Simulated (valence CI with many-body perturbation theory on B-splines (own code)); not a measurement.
## E1 line list for Fl108+

Method: valence CI with perturbative core correlation (CI+MBPT): four valence electrons over a frozen Dirac-Fock core [He], a basis of 11 s, 11 p, 10 d, 8 f, 5 g, 2 h functions for each j, with the one-electron correlation potential Σ1 (screened to all orders), the two-electron term Σ2, the three-electron term Σ3, Breit, model QED; selected single and double excitations, second order for the rest, scaled by the run's own slope (own B-spline code, finite nucleus).

The last digits are not significant, and no measured levels were compared; by estimate large intervals hold to a few tenths of a per cent, small ones and those within an open d or f shell to about a per cent. Among the levels kept, up to 1900 cm⁻¹ of a level comes from second order outside the variational space, and about a tenth of that is noise between levels of different J, which matters for small intervals. The start configuration was taken from a lighter ion of the sequence.

Lines 101 to 150 of 580 in falling wavelength, among levels below 368690 × 10³ cm⁻¹, chosen from the strongest by gf and those to the six lowest levels. Wavelengths and rates use the calculated energies. Electric multipoles are in the length gauge, E1 and E2 with the static RPA response of the core. Weak lines are less certain than strong ones. Lines between different terms over intervals too small for the method are left out, as are lines whose strength nearly cancels. The highest levels of a list are the least certain.

Levels are named by their leading jj configuration (3d3/2^4 stands for four electrons in 3d with j = 3/2), which in mixed levels can hold well under half, so a name can repeat and another be missing. Letters in brackets count levels of one name in rising energy.

| λ vac (nm) | Upper | Lower | A (s⁻¹) | S (a.u.) with core polarisation | S without |
| --- | --- | --- | --- | --- | --- |
| 2.700 | (2s 2p1/2^2 4p1/2) J=1 | (2s^2 2p1/2 4p1/2) J=0 | 1.09e+10 | 3.17e-04 | 3.17e-04 |
| 2.616 | (2s 2p1/2 2p3/2^2) J=1 [b] | (2s^2 2p3/2^2) J=0 | 1.53e+10 | 4.06e-04 | 4.06e-04 |
| 2.611 | (2s 2p1/2^2 3d3/2) J=2 | (2s^2 2p1/2 3d3/2) J=1 | 1.78e+10 | 7.80e-04 | 7.81e-04 |
| 2.580 | (2s 2p1/2^2 4d3/2) J=2 | (2s^2 2p1/2 4d3/2) J=1 | 2.50e+10 | 1.06e-03 | 1.06e-03 |
| 2.568 | (2s 2p1/2^2 3d5/2) J=3 | (2s^2 2p1/2 3d5/2) J=2 | 2.87e+10 | 1.68e-03 | 1.68e-03 |
| 2.568 | (2s 2p1/2^2 3d5/2) J=3 | (2s^2 2p1/2 3d5/2) J=3 | 1.64e+10 | 9.58e-04 | 9.59e-04 |
| 2.565 | (2s 2p1/2^2 4f7/2) J=4 | (2s^2 2p1/2 4f7/2) J=3 | 2.06e+10 | 1.54e-03 | 1.55e-03 |
| 2.564 | (2s 2p1/2^2 4f5/2) J=3 | (2s^2 2p1/2 4f5/2) J=2 | 1.57e+10 | 9.15e-04 | 9.16e-04 |
| 2.562 | (2s 2p1/2^2 4f7/2) J=4 | (2s^2 2p1/2 4f7/2) J=4 | 1.54e+10 | 1.15e-03 | 1.15e-03 |
| 2.561 | (2s 2p1/2^2 4d5/2) J=3 | (2s^2 2p1/2 4d5/2) J=2 | 5.44e+09 | 3.15e-04 | 3.16e-04 |
| 2.559 | (2s 2p1/2^2 4d5/2) J=3 | (2s^2 2p1/2 4d5/2) J=3 | 1.67e+10 | 9.65e-04 | 9.66e-04 |
| 2.558 | (2s 2p1/2^2 4f5/2) J=3 | (2s^2 2p1/2 4f5/2) J=3 | 1.63e+10 | 9.42e-04 | 9.43e-04 |
| 2.554 | (2s 2p1/2 2p3/2 3s) J=1 [b] | (2s^2 2p3/2 3s) J=1 | 1.09e+10 | 2.68e-04 | 2.69e-04 |
| 2.553 | (2s 2p1/2^2 4f5/2) J=2 | (2s^2 2p1/2 4f5/2) J=2 | 9.01e+09 | 3.70e-04 | 3.71e-04 |
| 2.550 | (2s 2p1/2^2 4f7/2) J=3 | (2s^2 2p1/2 4f7/2) J=3 | 9.41e+09 | 5.39e-04 | 5.40e-04 |
| 2.548 | (2s 2p1/2^2 4f7/2) J=3 | (2s^2 2p1/2 4f7/2) J=4 | 2.93e+10 | 1.67e-03 | 1.68e-03 |
| 2.547 | (2s 2p1/2^2 4f5/2) J=2 | (2s^2 2p1/2 4f5/2) J=3 | 3.01e+10 | 1.23e-03 | 1.23e-03 |
| 2.538 | (2s 2p1/2^2 4s) J=1 | (2s^2 2p1/2 4s) J=1 | 2.16e+10 | 5.24e-04 | 5.25e-04 |
| 2.532 | (2s 2p1/2^2 4p3/2) J=2 | (2s^2 2p1/2 4p3/2) J=2 | 2.53e+10 | 1.01e-03 | 1.02e-03 |
| 2.528 | (2s 2p1/2^2 4d5/2) J=2 | (2s^2 2p1/2 4d5/2) J=2 | 6.72e+09 | 2.68e-04 | 2.68e-04 |
| 2.527 | (2s 2p1/2^2 4d5/2) J=2 | (2s^2 2p1/2 4d5/2) J=3 | 2.31e+10 | 9.21e-04 | 9.22e-04 |
| 2.525 | (2s 2p1/2^2 4p3/2) J=2 | (2s^2 2p1/2 4p3/2) J=1 | 5.00e+10 | 1.99e-03 | 1.99e-03 |
| 2.523 | (2s 2p1/2^2 4s) J=1 | (2s^2 2p1/2 4s) J=0 | 5.38e+09 | 1.28e-04 | 1.28e-04 |
| 2.522 | (2s 2p1/2^2 4d3/2) J=1 | (2s^2 2p1/2 4d3/2) J=2 | 3.63e+10 | 8.63e-04 | 8.64e-04 |
| 2.522 | (2s 2p1/2^2 4d3/2) J=2 | (2s^2 2p1/2 4d3/2) J=2 | 2.05e+10 | 8.11e-04 | 8.12e-04 |
| 2.514 | (2s 2p1/2^2 3p3/2) J=2 | (2s^2 2p1/2 3p3/2) J=1 | 1.44e+10 | 5.66e-04 | 5.67e-04 |
| 2.511 | (2s 2p1/2^2 4p3/2) J=1 | (2s^2 2p1/2 4p3/2) J=2 | 3.26e+10 | 7.65e-04 | 7.66e-04 |
| 2.510 | (2s 2p1/2^2 3s) J=1 | (2s^2 2p1/2 3s) J=1 | 2.46e+10 | 5.76e-04 | 5.77e-04 |
| 2.505 | (2s 2p1/2^2 3s) J=1 | (2s^2 2p1/2 3s) J=0 | 6.34e+09 | 1.48e-04 | 1.48e-04 |
| 2.505 | (2s 2p1/2^2 4p1/2) J=0 | (2s^2 2p1/2 4p1/2) J=1 | 5.71e+10 | 4.43e-04 | 4.43e-04 |
| 2.495 | (2s 2p1/2^2 4p1/2) J=1 | (2s^2 2p1/2 4p1/2) J=1 | 2.39e+10 | 5.48e-04 | 5.49e-04 |
| 2.492 | (2s 2p1/2^2 3p3/2) J=2 | (2s^2 2p1/2 3p3/2) J=2 | 1.80e+10 | 6.88e-04 | 6.89e-04 |
| 2.480 | (2s 2p1/2 2p3/2 3s) J=2 [c] | (2s^2 2p1/2 4d5/2) J=2 | 6.17e+09 | 2.32e-04 | 2.32e-04 |
| 2.479 | (2s 2p1/2 2p3/2 3s) J=2 [c] | (2s^2 2p1/2 4d5/2) J=3 | 1.21e+10 | 4.55e-04 | 4.56e-04 |
| 2.477 | (2s 2p1/2^2 3d3/2) J=2 | (2s^2 2p1/2 3d3/2) J=2 | 1.96e+10 | 7.36e-04 | 7.37e-04 |
| 2.475 | (2s 2p1/2^2 3d3/2) J=1 | (2s^2 2p1/2 3d3/2) J=2 | 3.67e+10 | 8.25e-04 | 8.26e-04 |
| 2.443 | (2s 2p1/2^2 3d5/2) J=2 | (2s^2 2p1/2 3d5/2) J=2 | 7.42e+09 | 2.67e-04 | 2.67e-04 |
| 2.443 | (2s 2p1/2^2 3d5/2) J=2 | (2s^2 2p1/2 3d5/2) J=3 | 3.69e+10 | 1.33e-03 | 1.33e-03 |
| 2.424 | (2s 2p1/2^2 3p3/2) J=1 | (2s^2 2p1/2 3p3/2) J=1 | 8.25e+09 | 1.74e-04 | 1.74e-04 |
| 2.409 | (2s 2p1/2^2 4s) J=0 | (2s^2 2p1/2 4s) J=1 | 3.31e+10 | 2.29e-04 | 2.29e-04 |
| 2.407 | (2s 2p1/2^2 2p3/2) J=2 | (2s^2 2p1/2 2p3/2) J=2 | 2.25e+10 | 7.76e-04 | 7.77e-04 |
| 2.404 | (2s 2p1/2^2 3p3/2) J=1 | (2s^2 2p1/2 3p3/2) J=2 | 3.83e+10 | 7.88e-04 | 7.89e-04 |
| 2.386 | (2s 2p1/2^2 3p1/2) J=1 | (2s^2 2p1/2 3p1/2) J=1 | 2.92e+10 | 5.88e-04 | 5.89e-04 |
| 2.373 | (2s 2p1/2^2 2p3/2) J=2 | (2s^2 2p1/2 2p3/2) J=1 | 2.42e+10 | 7.97e-04 | 7.98e-04 |
| 2.335 | (2s 2p1/2^2 3p1/2) J=0 | (2s^2 2p1/2 3p1/2) J=1 | 7.65e+10 | 4.81e-04 | 4.82e-04 |
| 2.298 | (2s 2p1/2 2p3/2 3s) J=1 [c] | (2s^2 2p3/2 3s) J=2 | 1.33e+10 | 2.38e-04 | 2.39e-04 |
| 2.248 | (2p1/2^2 2p3/2^2) J=2 | (2s 2p1/2 2p3/2^2) J=1 [b] | 5.32e+09 | 1.49e-04 | 1.49e-04 |
| 2.238 | (2p1/2^2 2p3/2^2) J=2 | (2s 2p1/2 2p3/2^2) J=1 [a] | 2.30e+10 | 6.36e-04 | 6.36e-04 |
| 2.219 | (2p1/2^2 2p3/2^2) J=2 | (2s 2p1/2 2p3/2^2) J=2 [b] | 3.20e+10 | 8.63e-04 | 8.65e-04 |
| 2.102 | (2s 2p1/2 2p3/2 3p1/2) J=1 [c] | (2s^2 2p3/2 3p1/2) J=2 | 2.18e+10 | 2.99e-04 | 3.00e-04 |

The calculation behind this took 1.7 min (wall time) on one thread of Arm Neoverse V2. The host was shared, so the time is rough.
